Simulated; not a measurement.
Reaction (hydrogenolysis of a Zn–C bond): `C[CH](Cl)[ZnH]` + H₂ → `[ZnH2]` + `CCCl`

Gas-phase electronic energies from the program, PBE0-D4/def2-TZVP geometries. CCSD(T)/CBS adds triple-zeta CCSD(T) − MP2 to the extrapolated MP2 energy (def2 sets, frozen cores). This one scheme is used for every species. Scalar relativity is left out up to krypton.

```json
{"species": "`C[CH](Cl)[ZnH]`", "SCS-MP2/def2-QZVPP energy (Eh)": "-2317.09780"}
{"species": "H₂", "SCS-MP2/def2-QZVPP energy (Eh)": "-1.17321"}
{"species": "`[ZnH2]`", "SCS-MP2/def2-QZVPP energy (Eh)": "-1779.48244"}
{"species": "`CCCl`", "SCS-MP2/def2-QZVPP energy (Eh)": "-538.80515"}
```

(1) Work out ΔE.

Largest T1 diagnostic among the species: 0.016.

Results:

(1) ΔE = (-1779.48244) + (-538.80515) − (-2317.09780) − (-1.17321) = -0.01658 Eh = -43.5 kJ/mol. CCSD(T)/CBS gives -41.0 kJ/mol.

In def2-TZVPP, CCSD(T) changes the Hartree–Fock value by +34.2 kJ/mol (the triples alone add +6.7 kJ/mol) and MP2 changes it by +42.4 kJ/mol. From PBE to PBE0 (25 % exact exchange), in def2-TZVPP and without D4, ΔE moves by −7.6 kJ/mol.

Wall times of runs on species here (2 to 8 atoms): CCSD(T)/def2-QZVPP single point, 0.15 s; CCSD(T)/def2-TZVPP single point (2 runs), 0.1 to 26 s each. They ran on 2 threads of Arm Neoverse V1 (where recorded). Some hosts were shared, and the program was a development build.
